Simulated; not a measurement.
Values are calculated unless marked as measured or tabulated.
Kr+, 35 electrons, occupied as [Ar] 3d10 4s2 4p(up 2.625, down 2.375) (fractional occupations, a model configuration). Level of theory: non-relativistic Kohn-Sham, TPSS, spin-polarised, spherical densities, point nucleus; meta-GGA in the generalised Kohn-Sham scheme (a radial shooting solver on a logarithmic mesh with Libxc functionals).

Unscreened Slater integrals over Kohn-Sham orbitals (hartree). They are taken over the spin-up orbitals.

integral,value
"F0(4p,4p)",0.49339
"F2(4p,4p)",0.25811
"F0(4p,4s)",0.52900
"G1(4p,4s)",0.35415
"F0(4p,3d)",0.64460
"F2(4p,3d)",0.13080
"G1(4p,3d)",0.042501
"G3(4p,3d)",0.039484
"F0(4s,4s)",0.57438
"F0(4s,3d)",0.73511
"G2(4s,3d)",0.058385
"F0(3d,3d)",1.6543
"F2(3d,3d)",0.79675
"F4(3d,3d)",0.50226

Derived for the open shells (J is the average intra-shell exchange parameter used in DFT+U). 4p: J = F2/5 = 0.05162 hartree.

The run behind this needed 0.15 s on one thread (processor not recorded).
